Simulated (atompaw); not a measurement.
Building the PAW (atompaw) potential for sulfur (PBE, scalar-relativistic).

atompaw 4.2.0.5 was run on this input:

```
S 16
GGA-PBE scalarrelativistic loggrid 1500 logderivrange -3 5 201
3 3 0 0 0 0
3 0 1.5
3 1 4.5
0 0 0
c
c
v
c
v
2
1.65 1.30 1.35 1.55
y
-0.3
n
y
0.05
n
y
0.05
n
custom rrkj vanderbiltortho gaussian
3 -0.5 vpsmatchnc
1.65
1.65
1.65
1.65
1.65
PWSCFOUT
UPFDX 0.0125d0 UPFXMIN -7.d0 UPFZMESH 16.d0
END
```

Command:

```bash
atompaw < S.input > S.log
```

The program printed (summary file):

```
Completed calculations for S (AE)

 Exchange-correlation type: GGA, Perdew-Burke-Ernzerhof

 Radial integration grid is logarithmic
 r0 =   4.9965115E-04 h =   7.9944185E-03   n =      1500 rmax =   8.0000000E+01

 Scalar relativistic calculation

 AEatom converged in  29 iterations
   nz     =  16.00
   delta  =       6.552884837780E-17

 All Electron Orbital energies:
  n  l      occupancy      energy
  1  0      2.0000000E+00 -1.7688803E+02
  2  0      2.0000000E+00 -1.5614007E+01
  3  0      1.5000000E+00 -1.2936606E+00
  2  1      6.0000000E+00 -1.1556178E+01
  3  1      4.5000000E+00 -5.3576876E-01

 Total energy
   Total                    :     -797.71406367120233

 ---
 Completed calculations for S (SC)

 Exchange-correlation type: GGA, Perdew-Burke-Ernzerhof

 Radial integration grid is logarithmic
 r0 =   4.9965115E-04 h =   7.9944185E-03   n =      1500 rmax =   8.0000000E+01

 Scalar relativistic calculation

 SCatom converged in   2 iterations
   nz     =  16.00
   delta  =       2.506132680634E-17

 Valence Electron Orbital energies:
  n  l      occupancy      energy
   3  0      1.5000000E+00 -1.2936606E+00
   3  1      4.5000000E+00 -5.3576876E-01

 Total energy
   Total                    :     -797.71406366836732
   Valence                  :      -65.61474813153211

 PAW parameters:
       lmax =            2
         rc =    1.6560549863399276
        irc =         1015
   rc_shape =    1.3028105960524052
    rc_vloc =    1.3559618400231164
    rc_core =    1.5534262656264226
   Vloc: VPS match (norm-conservation) with l= 3;e=  -5.0000E-01
   Projector type: RRKJ pseudization + Vanderbilt ortho.
   Gaussian compensation charge shape with gausstol =   1.0000E-04

 Number of basis functions     5
 No.   n  nodes  l      Energy         Cp coeff         Occ
  1    3    2    0   -0.1293661E+01  0.1572922E+03  0.1500000E+01
  2  999    3    0   -0.3000000E+00  0.4637960E+02  0.0000000E+00
  3    3    1    1   -0.5357688E+00  0.9018699E+03  0.4500000E+01
  4  999    2    1    0.5000000E-01  0.3314531E+03  0.0000000E+00
  5  999    0    2    0.5000000E-01 -0.1690733E+02  0.0000000E+00

 Eigenvalues of overlap operator (in the basis of projectors):
    1        2.03765360E-01
    2        7.42621310E-01
    3        2.20349357E+02
    4        5.80733571E+02
    5        1.85313292E+03

 Orbital leakage outside PAW augmentation regions
   orb  is_core?  %out_of_sphere
   1 0    T           0.00
   2 0    T           0.02
   3 0    F          46.37
   2 1    T           0.04
   3 1    F          62.68

 Summary of PAW energies
   Total valence energy     :    -65.61478029153123
   Smooth energy            :     47.12126433577716
   One center               :   -112.73604462730839
   Smooth kinetic           :      8.50571164914580
   Vloc energy              :     -0.81925901889894
   Smooth exch-corr         :     -4.89555947899592
   One-center xc            :    -45.98347469060916

  Detected negative values for pseudo core + nhat
    which may cause trouble
  Please try reducing rc_core and or adjusting compensation charge shape
```

The run took about 1.3 s on one core of a shared server CPU.
